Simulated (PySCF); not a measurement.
Input of a run (PBE0-D3(BJ)/def2-SVP geometry optimisation, gas phase, def2 core potentials past Kr (PySCF 2.14.0)), started from GFN2-xTB:
```
{"job": {"xc": "PBE0", "basis": "def2-SVP", "d3": "d3bj", "grid": 1, "maxiter": 30, "shake": 0.03, "kind": "geom"}, "charge": -1, "multiplicity": 1}
Pt     0.066620    -0.080200     0.234030
H      0.031650    -0.032670     1.814550
C      1.801620     0.003050    -0.285430
O      3.083080     0.027530    -0.572580
C     -0.951590     1.597890    -0.198620
O     -1.527310     2.612930    -0.418690
C     -0.907230    -1.628700    -0.191850
O     -1.458600    -2.585490    -0.465110
```

Output (energies in Eh, forces in Eh/bohr):
```
step   0  E = -459.34972937  max force = 0.217172
step   1  E = -459.39278979  max force = 0.013264
step   2  E = -459.39358588  max force = 0.011050
step   3  E = -459.39407231  max force = 0.004291
step   4  E = -459.39421462  max force = 0.001465
step   5  E = -459.39423577  max force = 0.000690
step   6  E = -459.39425046  max force = 0.001010
step   7  E = -459.39425965  max force = 0.000793
step   8  E = -459.39426405  max force = 0.000313
optimisation converged
```

Q: Summarise the run.

A: The energy falls by 27.9 kcal/mol over 9 energy and gradient evaluations, the largest force component goes from 0.2172 to 3.1e-04 Eh/bohr, and the atoms move by 0.112 Å rms after alignment. The bond that changes most is C3–O4 (ends: carbon bonded to O and Pt; oxygen bonded to C), which shortens by 0.155 Å. Bonds longer at the end by more than 0.005 Å: 4 of 7; shorter: 3. Among the angles that change most is H2–Pt1–C3, from 107.8° to 99.7°. The energy never rose by more than 1e-6 Eh on the way. The first step brought 97 % of the lowering.

Q: What are the final bond lengths?

A: Pt1–H2 1.678 Å, Pt1–C3 1.928 Å, Pt1–C5 1.927 Å, Pt1–C7 1.926 Å, C3–O4 1.158 Å, C5–O6 1.158 Å, C7–O8 1.158 Å. Numbering counts from 1 in the input's order; the species is [PtH(CO)3]-, `[H][Pt-](<-[C-]#[O+])(<-[C-]#[O+])<-[C-]#[O+]`.

The run used 121 basis functions and 78 SCF cycles in all. The run took 69 s of wall time on one thread of an Intel Xeon Platinum 8488C, shared host, and the process peaked at 0.49 GiB of memory.

Stationary, but not proved a minimum. The geometry's basis has no diffuse functions, a weakness for an anion.
